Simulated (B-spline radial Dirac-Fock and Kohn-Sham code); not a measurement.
**Compton profile of Am⁵⁷⁺**

System: the Am⁵⁷⁺ ion in the configuration [Kr] 4d2.

These are calculated numbers from a B-spline atomic structure program; the model is the impulse approximation on Dirac-Fock orbitals of the configuration average with a finite nucleus. pz is in atomic units of momentum; subshell profiles are per electron, for a selection of subshells; open shells are spread over both j values by their weights.

```tsv
pz	J total	J 3p3/2	J 3d5/2	J 4p3/2	J 4d5/2
3	1.247	0.0352	0.0236	0.0605	0.0474
4	1.167	0.0348	0.0236	0.0546	0.0467
5	1.072	0.0341	0.0235	0.0458	0.0449
7	0.8716	0.0312	0.0233	0.0256	0.0369
10	0.6440	0.0239	0.0223	0.00865	0.0188
15	0.4290	0.0105	0.0177	0.00638	0.00389
20	0.2774	0.00352	0.0114	0.00308	0.00302
30	0.1219	0.00163	0.00335	0.000512	0.00151
40	0.06186	0.00135	0.000860	0.000458	0.000427
60	0.02114	0.000415	6.89e-05	0.000155	3.44e-05
100	0.005130	3.28e-05	1.41e-06	1.21e-05	< 1e-6
```

**Question.** What is the peak value J(0), and which subshell contributes most to it?

**Answer.** J(0) = 1.353. The 4p3/2 subshell gives the largest part, 19 %.

Mean momentum ⟨p⟩ by subshell (a.u.): 1s1/2 119, 2s1/2 42.1, 2p1/2 54.5, 2p3/2 43.0, 3s1/2 21.2, 3p1/2 25.1, 3p3/2 21.8, 3d3/2 26.0, 3d5/2 25.0, 4s1/2 12.8, 4p1/2 14.4, 4p3/2 13.2, 4d3/2 14.9, 4d5/2 14.6.
